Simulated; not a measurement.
Task: Cf+, 97 electrons, occupied as [Rn] 5f10 7s1. Calculated with a radial shooting solver on a logarithmic mesh with Libxc functionals: scalar-relativistic Kohn-Sham, LDA (Slater exchange, Perdew-Wang correlation), spin-polarised, spherical densities, point nucleus; open shells are filled with parallel spins first (spin-orbit coupling, left out, can overturn this in heavy ions). Some entries of the table are withheld. Estimate them.

orbital  occ.  eigenvalue (hartree)  <1/r> (bohr^-1)
1s up       1             -4988.483            138.9
1s down     1             -4988.483            138.9
2s up       1             -956.2119            32.73
2s down     1             -956.2106            32.73
2p up       3             -774.2357            26.20
2p down     3             -774.2345            26.20
3s up       1             -246.3714            11.97
3s down     1             -246.3532            11.97
3p up       3             -196.6636            10.16
3p down     3             -196.6445            10.16
3d up       5             -157.9794            9.353
3d down     5             -157.9638            9.354
4s up       1             -65.16027            5.242
4s down     1             -65.14665            5.242
4p up       3             -48.98473            4.518
4p down     3             -48.97205            4.518
4d up       5             -34.27095            4.078
4d down     5             -34.25698            4.078
4f up       7             -19.19147            3.741
4f down     7             -19.17220            3.741
5s up       1             -15.06482            2.416
5s down     1             -15.00736            2.420
5p up       3              -9.90706            2.056
5p down     3              -9.83596            2.060
5d up       5              -4.92525            1.721
5d down     5              -4.84372            1.724
6s up       1              -2.35706            1.023
6s down     1              -2.28341            1.017
6p up       3              -1.16487           0.7839
6p down     3              -1.10853           0.7764
5f up       7              -0.43339            1.140
7s up       1              -0.36838           0.3553
5f down     3              -0.35511            1.127
7s down     0              -0.33342           0.3488
6d up       0              -0.26170           0.4314
6d down     0              -0.22526           0.4194
7p up       0                   (1)           0.2581
7p down     0                   (2)           0.2435
6f up       0                   (3)          0.09897
6f down     0                   (4)          0.08817

Result: 
(1) 7p up eigenvalue (hartree): -0.20139
(2) 7p down eigenvalue (hartree): -0.17735
(3) 6f up eigenvalue (hartree): -0.03825
(4) 6f down eigenvalue (hartree): -0.03633

Run time: the calculation behind this took 0.57 s of wall time on one thread (processor not recorded).
